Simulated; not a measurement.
The nuclear charge of neutral dubnium is varied continuously with 105 electrons held in [Rn] 5f14 6d3 7s2. Calculated with a radial shooting solver on a logarithmic mesh with Libxc functionals: Dirac Kohn-Sham, PBE, spin-unpolarised, spherical densities, point nucleus; open shells fill j = l - 1/2 first. By the Hellmann-Feynman theorem dE/dZ = E(electron-nucleus)/Z, the electronic potential at the nucleus.

Z      E (hartree)  E(electron-nucleus)/Z (hartree)   HOMO  e(HOMO) (eV)  <r> HOMO (bohr)
104.8  -39588.5906                         -1020.29  6d3/2        -1.701            2.596
105    -39793.0653                         -1024.46  6d3/2        -3.186            2.471
105.2  -39998.3753                         -1028.64  6d3/2        -4.808            2.371
105.4  -40204.5245                         -1032.85  6d3/2        -6.548            2.288
105.6  -40411.5170                         -1037.08  6d3/2        -8.391            2.216
105.8  -40619.3572                         -1041.33  6d3/2       -10.330            2.153
106    -40828.0496                         -1045.60  6d3/2       -12.356            2.098

The central difference of E at Z = 105 is -1024.462 hartree, to compare with the third column; the second derivative is -20.9 hartree.

Time and hardware: 7 timed runs behind this took 0.26 to 0.29 s of wall time each (median 0.27 s), on one thread (processor not recorded).
